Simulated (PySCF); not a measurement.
PySCF job for GeH₅, SMILES [GeH5-], charge -1, r2SCAN/def2-TZVPD. Geometry optimised at B3LYP-D3(BJ)/def2-TZVPD.

```python
import numpy as np
from pyscf import gto, scf, dft, lo
from pyscf.data import radii
from pyscf.prop.polarizability import rks as pol

mol = gto.M(
    atom='''
    Ge    0.00000000   -0.00000000    0.00000000
    H    -0.00000001    0.00000000    1.73145731
    H     0.00000001   -0.00000000   -1.73145731
    H     1.58597759   -0.00000000    0.00000001
    H    -0.79298880    1.37349688   -0.00000001
    H    -0.79298880   -1.37349688    0.00000000
    ''',
    basis='def2-TZVPD',
    charge=-1,
    spin=0,
    symmetry=True,
    max_memory=1600,
    verbose=4,
)
mf = dft.RKS(mol, xc='r2scan').density_fit(auxbasis='def2-universal-jkfit')
mf.grids.level = 4
mf.conv_tol = 1e-10
mf.max_cycle = 100
mf.kernel()
mf.analyze()

# [left out here: the lines that compute and print the populations, bond orders and multipoles]
```

It prints:

```
PySCF version 2.14.0

[INPUT] verbose = 4
[INPUT] num. atoms = 6
[INPUT] num. electrons = 38
[INPUT] charge = -1
[INPUT] spin (= nelec alpha-beta = 2S) = 0
[INPUT] symmetry True subgroup None
[INPUT] Mole.unit = angstrom
[INPUT] Symbol           X                Y                Z      unit          X                Y                Z       unit  Magmom
[INPUT]  1 Ge     0.000000000000   0.000000000000   0.000000000000 AA    0.000000000000   0.000000000000   0.000000000000 Bohr   0.0
[INPUT]  2 H     -0.000000010000   0.000000000000   1.731457310000 AA   -0.000000018897   0.000000000000   3.271980112276 Bohr   0.0
[INPUT]  3 H      0.000000010000   0.000000000000  -1.731457310000 AA    0.000000018897   0.000000000000  -3.271980112276 Bohr   0.0
[INPUT]  4 H      1.585977590000   0.000000000000   0.000000010000 AA    2.997063284798   0.000000000000   0.000000018897 Bohr   0.0
[INPUT]  5 H     -0.792988800000   1.373496880000  -0.000000010000 AA   -1.498531651847   2.595532936145  -0.000000018897 Bohr   0.0
[INPUT]  6 H     -0.792988800000  -1.373496880000   0.000000000000 AA   -1.498531651847  -2.595532936145   0.000000000000 Bohr   0.0

nuclear repulsion = 53.6743267226513
point group symmetry = D3h, use subgroup C2v
symmetry origin: [-5.10736798e-10  0.00000000e+00  0.00000000e+00]
symmetry axis x: [-3.89592294e-17  1.00000000e+00  6.17884648e-09]
symmetry axis y: [-4.87627660e-09 -6.17884648e-09  1.00000000e+00]
symmetry axis z: [1.00000000e+00 8.82946489e-18 4.87627660e-09]
num. orbitals of irrep A1 = 43
num. orbitals of irrep A2 = 10
num. orbitals of irrep B1 = 23
num. orbitals of irrep B2 = 23
number of shells = 43
number of NR pGTOs = 161
number of NR cGTOs = 99
basis = def2-TZVPD
ecp = {}


******** <class 'pyscf.df.df_jk.DFSymAdaptedRKS'> ********
method = DFSymAdaptedRKS
initial guess = minao
damping factor = 0
level_shift factor = 0
DIIS = <class 'pyscf.scf.diis.CDIIS'>
diis_start_cycle = 1
diis_space = 8
diis_damp = 0
SCF conv_tol = 1e-10
SCF conv_tol_grad = None
SCF max_cycles = 100
direct_scf = False
XC library pyscf.dft.libxc version 7.1.2
    S. Lehtola, C. Steigemann, M. J. T. Oliveira, and M. A. L. Marques,  SoftwareX 7, 1–5 (2018)
XC functionals = r2scan
    J. W. Furness, A. D. Kaplan, J. Ning, J. P. Perdew, and J. Sun,  J. Phys. Chem. Lett. 11, 8208–8215 (2020)
    J. W. Furness, A. D. Kaplan, J. Ning, J. P. Perdew, and J. Sun,  J. Phys. Chem. Lett. 11, 9248–9248 (2020)
    J. W. Furness, A. D. Kaplan, J. Ning, J. P. Perdew, and J. Sun,  J. Phys. Chem. Lett. 11, 8208–8215 (2020)
    J. W. Furness, A. D. Kaplan, J. Ning, J. P. Perdew, and J. Sun,  J. Phys. Chem. Lett. 11, 9248–9248 (2020)
radial grids:
    Treutler-Ahlrichs [JCP 102, 346 (1995); DOI:10.1063/1.469408] (M4) radial grids

becke partition: Becke, JCP 88, 2547 (1988); DOI:10.1063/1.454033
pruning grids: <function nwchem_prune>
grids dens level: 4
symmetrized grids: True
atomic radii adjust function: <function treutler_atomic_radii_adjust>
small_rho_cutoff = 0
Freeze 0 electrons in irreps []
    38 free electrons in irreps A1 A2 B1 B2
Set gradient conv threshold to 1e-05
Initial guess from minao.
tot grids = 108728
init E= -2079.02258039739
HOMO (A1) = -0.213492823416213  LUMO (A1) = -0.0268342006427016  gap/eV = 5.07924
cycle= 1 E= -2079.8740694911  delta_E= -0.851  |g|= 0.67  |ddm|= 1.86
HOMO (A1) = 0.0826655522214494  LUMO (A1) = 0.180142306303207  gap/eV = 2.65248
cycle= 2 E= -2079.88919140749  delta_E= -0.0151  |g|= 0.734  |ddm|=    1
HOMO (A1) = 0.05498947495163  LUMO (A1) = 0.167411604148151  gap/eV = 3.05916
cycle= 3 E= -2079.92414252917  delta_E= -0.035  |g|= 0.0516  |ddm|= 0.411
HOMO (A1) = 0.0380672242574862  LUMO (A1) = 0.155291628133612  gap/eV = 3.18984
cycle= 4 E= -2079.92487122275  delta_E= -0.000729  |g|= 0.0209  |ddm|= 0.108
HOMO (A1) = 0.037783371078242  LUMO (A1) = 0.154428471058555  gap/eV = 3.17407
cycle= 5 E= -2079.92499024674  delta_E= -0.000119  |g|= 0.00388  |ddm|= 0.0539
HOMO (A1) = 0.0369484267713771  LUMO (A1) = 0.153377170749742  gap/eV = 3.16819
cycle= 6 E= -2079.92499572335  delta_E= -5.48e-06  |g|= 0.000295  |ddm|= 0.0318
HOMO (A1) = 0.0368358315209445  LUMO (A1) = 0.15325035076029  gap/eV = 3.16780
cycle= 7 E= -2079.92499576807  delta_E= -4.47e-08  |g|= 0.000127  |ddm|= 0.00367
HOMO (A1) = 0.0368214134798421  LUMO (A1) = 0.153246913359963  gap/eV = 3.16810
cycle= 8 E= -2079.92499577771  delta_E= -9.65e-09  |g|= 1.86e-05  |ddm|= 0.00055
HOMO (A1) = 0.0368241251746833  LUMO (A1) = 0.153244254994551  gap/eV = 3.16795
cycle= 9 E= -2079.92499577796  delta_E= -2.5e-10  |g|= 1.22e-06  |ddm|= 0.000271
HOMO (A1) = 0.036824151720702  LUMO (A1) = 0.153244209687313  gap/eV = 3.16795
cycle= 10 E= -2079.92499577798  delta_E= -1.86e-11  |g|= 9.83e-08  |ddm|= 1.15e-05
HOMO (A1) = 0.0368241297918299  LUMO (A1) = 0.153244199290176  gap/eV = 3.16795
Extra cycle  E= -2079.92499577798  delta_E= -4.55e-13  |g|= 7.06e-08  |ddm|= 2.61e-06
converged SCF energy = -2079.92499577798
**** SCF Summaries ****
[...]
MO #42 (A1 #19), energy= 0.496889244380648 occ= 0
MO #43 (A1 #20), energy= 0.549442946107087 occ= 0
MO #44 (B1 #10), energy= 0.549445288497967 occ= 0
MO #45 (B2 #11), energy= 0.580509717236545 occ= 0
MO #46 (A2 #5), energy= 0.580516833301319 occ= 0
MO #47 (A1 #21), energy= 0.636867539402679 occ= 0
MO #48 (A1 #22), energy= 0.661794146046309 occ= 0
MO #49 (B1 #11), energy= 0.661798925472396 occ= 0
MO #50 (A1 #23), energy= 0.716285250087902 occ= 0
MO #51 (B2 #12), energy= 0.748170887608845 occ= 0
MO #52 (A1 #24), energy= 0.762430410870885 occ= 0
MO #53 (B1 #12), energy= 0.762434464300822 occ= 0
MO #54 (A1 #25), energy= 0.843372439708232 occ= 0
MO #55 (B1 #13), energy= 0.843374589543218 occ= 0
MO #56 (A1 #26), energy= 0.866528236500789 occ= 0
MO #57 (B2 #13), energy= 0.882450565358483 occ= 0
MO #58 (A1 #27), energy= 1.05554177117284 occ= 0
MO #59 (B1 #14), energy= 1.19492712019235 occ= 0
MO #60 (A2 #6), energy= 1.21930975394048 occ= 0
MO #61 (B2 #14), energy= 1.21931049610048 occ= 0
MO #62 (A1 #28), energy= 1.30071621314288 occ= 0
MO #63 (B1 #15), energy= 1.30071851101917 occ= 0
MO #64 (A2 #7), energy= 1.32181259857458 occ= 0
MO #65 (B2 #15), energy= 1.32181759047991 occ= 0
MO #66 (A1 #29), energy= 1.40064441453428 occ= 0
MO #67 (A1 #30), energy= 1.40722590286431 occ= 0
MO #68 (B1 #16), energy= 1.40722802136742 occ= 0
MO #69 (B2 #16), energy= 1.41801009963998 occ= 0
MO #70 (A1 #31), energy= 1.62559349312149 occ= 0
MO #71 (A2 #8), energy= 1.85215463345239 occ= 0
MO #72 (B2 #17), energy= 1.85215543399245 occ= 0
MO #73 (B1 #17), energy= 1.96399901917067 occ= 0
MO #74 (A1 #32), energy= 1.96399931464445 occ= 0
MO #75 (B2 #18), energy= 2.03023791349576 occ= 0
MO #76 (A1 #33), energy= 2.1385543265205 occ= 0
MO #77 (B1 #18), energy= 2.13855642060799 occ= 0
MO #78 (B2 #19), energy= 2.26024547579132 occ= 0
MO #79 (A2 #9), energy= 2.26025315895144 occ= 0
MO #80 (A1 #34), energy= 2.3413948327208 occ= 0
MO #81 (B1 #19), energy= 2.39173597879867 occ= 0
MO #82 (A1 #35), energy= 2.58536176620166 occ= 0
MO #83 (B1 #20), energy= 2.58536322384205 occ= 0
MO #84 (B2 #20), energy= 2.65034177494369 occ= 0
MO #85 (A1 #36), energy= 2.817806268266 occ= 0
MO #86 (A1 #37), energy= 2.9284408531895 occ= 0
MO #87 (A1 #38), energy= 2.9869851983891 occ= 0
MO #88 (B1 #21), energy= 2.98699136745516 occ= 0
MO #89 (B2 #21), energy= 3.01855368297767 occ= 0
MO #90 (A2 #10), energy= 3.04952396982969 occ= 0
MO #91 (B2 #22), energy= 3.04952434512392 occ= 0
MO #92 (A1 #39), energy= 3.18111105052996 occ= 0
MO #93 (A1 #40), energy= 3.22154070608682 occ= 0
MO #94 (B1 #22), energy= 3.22154322824303 occ= 0
MO #95 (A1 #41), energy= 3.79326225184487 occ= 0
MO #96 (A1 #42), energy= 4.57709698012324 occ= 0
MO #97 (B1 #23), energy= 4.57709885893923 occ= 0
MO #98 (B2 #23), energy= 4.74483979188809 occ= 0
MO #99 (A1 #43), energy= 5.91889078907493 occ= 0
 ** Mulliken pop on meta-lowdin orthogonal AOs  **
 ** Mulliken pop  **
pop of  0 Ge 1s           1.99998
pop of  0 Ge 2s           1.99969
pop of  0 Ge 3s           1.99908
pop of  0 Ge 4s           1.16199
pop of  0 Ge 5s           0.00219
pop of  0 Ge 6s           0.00115
pop of  0 Ge 7s           0.00107
pop of  0 Ge 2px          1.99995
pop of  0 Ge 2py          1.99995
pop of  0 Ge 2pz          1.99995
pop of  0 Ge 3px          1.99984
pop of  0 Ge 3py          1.99984
pop of  0 Ge 3pz          1.99985
pop of  0 Ge 4px          0.86631
pop of  0 Ge 4py          0.86631
pop of  0 Ge 4pz          0.98101
pop of  0 Ge 5px          0.00289
pop of  0 Ge 5py          0.00289
pop of  0 Ge 5pz          0.00034
pop of  0 Ge 6px          0.00008
pop of  0 Ge 6py          0.00008
pop of  0 Ge 6pz          0.00009
pop of  0 Ge 3dxy         1.99880
pop of  0 Ge 3dyz         1.99934
pop of  0 Ge 3dz^2        1.99915
pop of  0 Ge 3dxz         1.99934
pop of  0 Ge 3dx2-y2      1.99880
pop of  0 Ge 4dxy         0.00238
pop of  0 Ge 4dyz         0.00028
pop of  0 Ge 4dz^2        0.00954
pop of  0 Ge 4dxz         0.00028
pop of  0 Ge 4dx2-y2      0.00238
pop of  0 Ge 5dxy         0.00075
pop of  0 Ge 5dyz         0.00022
pop of  0 Ge 5dz^2        0.00834
pop of  0 Ge 5dxz         0.00022
pop of  0 Ge 5dx2-y2      0.00075
pop of  0 Ge 6dxy         0.00016
pop of  0 Ge 6dyz         0.00001
pop of  0 Ge 6dz^2        0.00045
pop of  0 Ge 6dxz         0.00001
pop of  0 Ge 6dx2-y2      0.00016
pop of  0 Ge 7dxy         0.00009
pop of  0 Ge 7dyz         0.00004
pop of  0 Ge 7dz^2        0.01772
pop of  0 Ge 7dxz         0.00004
pop of  0 Ge 7dx2-y2      0.00009
pop of  0 Ge 4f-3         0.00000
pop of  0 Ge 4f-2         0.00000
pop of  0 Ge 4f-1         0.00008
pop of  0 Ge 4f+0         0.00034
pop of  0 Ge 4f+1         0.00008
pop of  0 Ge 4f+2         0.00000
pop of  0 Ge 4f+3         0.00178
pop of  1 H 1s            1.30179
pop of  1 H 2s            0.01011
pop of  1 H 3s            0.00404
pop of  1 H 2px           0.00002
pop of  1 H 2py           0.00002
pop of  1 H 2pz           0.00102
pop of  1 H 3px           0.00016
pop of  1 H 3py           0.00016
pop of  1 H 3pz           0.01097
pop of  2 H 1s            1.30179
pop of  2 H 2s            0.01011
pop of  2 H 3s            0.00404
pop of  2 H 2px           0.00002
pop of  2 H 2py           0.00002
pop of  2 H 2pz           0.00102
pop of  2 H 3px           0.00016
pop of  2 H 3py           0.00016
pop of  2 H 3pz           0.01097
pop of  3 H 1s            1.13106
pop of  3 H 2s            0.00204
pop of  3 H 3s            0.00124
pop of  3 H 2px           0.00061
pop of  3 H 2py           0.00017
pop of  3 H 2pz           0.00008
pop of  3 H 3px           0.00328
pop of  3 H 3py           0.00051
pop of  3 H 3pz           0.00008
pop of  4 H 1s            1.13106
pop of  4 H 2s            0.00204
pop of  4 H 3s            0.00124
pop of  4 H 2px           0.00028
pop of  4 H 2py           0.00050
pop of  4 H 2pz           0.00008
pop of  4 H 3px           0.00120
pop of  4 H 3py           0.00259
pop of  4 H 3pz           0.00008
pop of  5 H 1s            1.13106
pop of  5 H 2s            0.00204
pop of  5 H 3s            0.00124
pop of  5 H 2px           0.00028
pop of  5 H 2py           0.00050
pop of  5 H 2pz           0.00008
pop of  5 H 3px           0.00120
pop of  5 H 3py           0.00259
pop of  5 H 3pz           0.00008
 [note: PySCF takes these on meta-Lowdin orbitals]
 ** Mulliken atomic charges  **
charge of    0Ge =      0.07382
charge of    1H =     -0.32831
charge of    2H =     -0.32831
charge of    3H =     -0.13907
charge of    4H =     -0.13907
charge of    5H =     -0.13907

WARN: System has nonzero charge -1; the dipole moment is origin-dependent.
Location of origin: [0. 0. 0.]

Dipole moment(X, Y, Z, Debye):  0.00003, -0.00000,  0.00000
Mulliken charges [-1.1192  0.0383  0.0383  0.0142  0.0142  0.0142] spin [0. 0. 0. 0. 0. 0.]
lowdin charges [ 0.0651 -0.2263 -0.2263 -0.2041 -0.2041 -0.2041] spin [0. 0. 0. 0. 0. 0.]
meta_lowdin charges [ 0.0738 -0.3283 -0.3283 -0.1391 -0.1391 -0.1391] spin [0. 0. 0. 0. 0. 0.]
IAO charges [ 0.1916 -0.3477 -0.3477 -0.1654 -0.1654 -0.1654] spin [0. 0. 0. 0. 0. 0.]
bond order Ge1-H2: Mayer 0.922, Wiberg (Lowdin) 0.969
bond order Ge1-H3: Mayer 0.922, Wiberg (Lowdin) 0.969
bond order Ge1-H4: Mayer 0.896, Wiberg (Lowdin) 0.976
bond order H2-H4: Mayer 0.041, Wiberg (Lowdin) 0.159
bond order H3-H4: Mayer 0.041, Wiberg (Lowdin) 0.159
bond order Ge1-H5: Mayer 0.896, Wiberg (Lowdin) 0.976
bond order H2-H5: Mayer 0.041, Wiberg (Lowdin) 0.159
bond order H3-H5: Mayer 0.041, Wiberg (Lowdin) 0.159
bond order Ge1-H6: Mayer 0.896, Wiberg (Lowdin) 0.976
bond order H2-H6: Mayer 0.041, Wiberg (Lowdin) 0.159
bond order H3-H6: Mayer 0.041, Wiberg (Lowdin) 0.159
dipole / D [0. 0. 0.] traceless quadrupole (Buckingham) / D A [[  5.4458   0.       0.    ]
 [  0.       5.4459   0.    ]
 [  0.       0.     -10.8917]]
ESP charges [ 0.4492 -0.447  -0.447  -0.1858 -0.1847 -0.1847]
Isotropic polarizability 66.3397316363
Polarizability anisotropy 27.0247569487
```

The run converged.

Cost: around 30 core-seconds (rough).
